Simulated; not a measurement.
Reactions of C₂H₈OSn (`C[CH](O)[SnH3]`).

Computed with an electronic-structure code on PBE0-D4/def2-TZVP structures; ΔE is electronic, products minus reactants. CCSD(T)/CBS is the MP2 limit (def2-TZVPP, def2-QZVPP) plus CCSD(T) − MP2 in def2-TZVPP, frozen cores. This one scheme is used for every species. Functionals use def2-TZVPP. Triplets are unrestricted, without spin–orbit coupling. def2 core potentials past Kr. For Sn outer-core shells are correlated without core-valence functions, which leaves a few kJ/mol of doubt a bond. Each species was taken in one conformer, which may not be the lowest.

| reaction | CCSD(T)/CBS(def2) (kJ/mol) |
| --- | --- |
| `C[CH](O)[SnH3]` + NH₃ → `CC(N)O` + `[SnH4]` | ? |
| `C[CH](O)[SnH3]` + `OCO` → `OC[O][SnH3]` + ethanol | -42 |
| `C[CH](O)[SnH3]` + `BCC(C)C` → `B[CH2][SnH3]` + `CC(C)C(C)O` | -72 |
| `C[CH](O)[SnH3]` + `[CH3][SnH3]` → `[SnH3][CH2][SnH3]` + ethanol | -23 |
| `C[CH](O)[SnH3]` → `[CH2]` (triplet) + `O[CH2][SnH3]` | 448 |
| `C[CH](O)[SnH3]` + `CCOC=O` → `O=C[O][SnH3]` + `CCC(C)O` | ? |
| `C[CH](O)[SnH3]` + SiH₄ → `O[CH]([SiH3])[SnH3]` + CH₄ | ? |
| `C[CH](O)[SnH3]` + H₂ → `C[CH2][SnH3]` + H₂O | -117 |
| `C[CH](O)[SnH3]` + benzene → `[SnH3][c]1ccccc1` + ethanol | -15 |
| `C[CH](O)[SnH3]` + `C=CCl` → `C=[CH][SnH3]` + `CC(O)Cl` | -37 |

(1) Fill in the missing values. (Estimate.)

Largest T1 diagnostic: 0.017, for `O=C[O][SnH3]`.

Answers

(1) The program gave: `C[CH](O)[SnH3]` + NH₃ → `CC(N)O` + `[SnH4]`: +6.5 kJ/mol; `C[CH](O)[SnH3]` + `CCOC=O` → `O=C[O][SnH3]` + `CCC(C)O`: -129.5 kJ/mol; `C[CH](O)[SnH3]` + SiH₄ → `O[CH]([SiH3])[SnH3]` + CH₄: -29.6 kJ/mol.

Wall-clock times of runs on species here (2 to 18 atoms): PBE0-D4/def2-TZVPP single point (28 runs), 0.05 to 28 s each on 2 to 4 threads, plus one NVIDIA H100 GPU for 2 of the runs; PBE0-D4/def2-TZVP vibrational analysis (21 runs), 0.15 s to 6.9 min each on 2 to 4 threads, plus one NVIDIA H100 GPU for one of the runs. They ran on various AMD EPYC, Arm Neoverse and Intel Xeon processors (where recorded). Some hosts and some GPUs were shared, so the times are rough. The program was a development build.
